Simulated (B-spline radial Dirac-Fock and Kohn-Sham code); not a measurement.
Level of theory: relaxed Dirac-Fock hole states (ΔSCF) with Breit and QED corrections and a finite nucleus; a B-spline atomic structure program. Free atoms and ions in their tabulated ground configurations, energies from the vacuum level.

Question: Order these levels by binding energy, lowest first.
A. Ir⁴⁺ 4d5/2
B. Bi⁺ 4f5/2
C. S²⁺ 2s
D. Ac⁴⁺ 4f7/2
E. Es 5d3/2
F. Zr⁷⁺ 3d5/2

Answer: E (151.8 eV), B (178.1 eV), C (266.2 eV), F (299.0 eV), D (352.6 eV), A (360.3 eV).

Values without a named source are computed, but for edge energies of neutral atoms, which are taken from tables.
